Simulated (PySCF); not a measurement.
## C₆ coefficients of unlike pairs at UHF

Calculated with PySCF 2.14 from the dipole response of each species, C₆(A,B) = (3/π) ∫ α_A(iu) α_B(iu) du, in atomic units, from isotropic polarisabilities. For ions this is the dispersion term alone; charge-induced terms of lower order in 1/R come first.

| species | configuration | basis | relativity | α (bohr³) | C₆ (like pair) |
| --- | --- | --- | --- | --- | --- |
| Ho | [Xe] 4f11 6s2 (4I) | x2c-TZVPPall with one added diffuse shell each of s, p, d, f type (12s8p8d5f2g) | spin-free X2C | 200.6 | 3307 |
| As | [Ar] 3d10 4s2 4p3 (4S) | aug-cc-pVTZ-PP with one added diffuse shell each of s, d, f type with ECP10MDF (7s5p5d3f) | core potential | 30.34 | 256.3 |
| At(3+) | [Xe] 4f14 5d10 6s2 6p2 (3P) | aug-cc-pVQZ-PP with ECP60MDF (7s7p5d3f2g) | core potential | 11.54 | 78.03 |
| Fe(3+) | [Ar] 3d5 (6S) | aug-cc-pwCVTZ-DK (10s9p7d4f3g) | spin-free X2C | 1.682 | 4.094 |

**Question.** Estimate C₆ for Fe(3+) with As.

**Answer.** The integral gives 24.33. The combination rule 2 C_A C_B / (C_A α_B/α_A + C_B α_A/α_B) gives 23.83 and the geometric mean 32.39.

No spin-orbit coupling is included, so At(3+), close to jj coupling, stand for model states.

The other pairs:

```tsv
pair	C₆
Fe(3+), At(3+)	16.52
At(3+), As	132.4
At(3+), Ho	357.2
As, Ho	793.5
Fe(3+), Ho	59.80
```
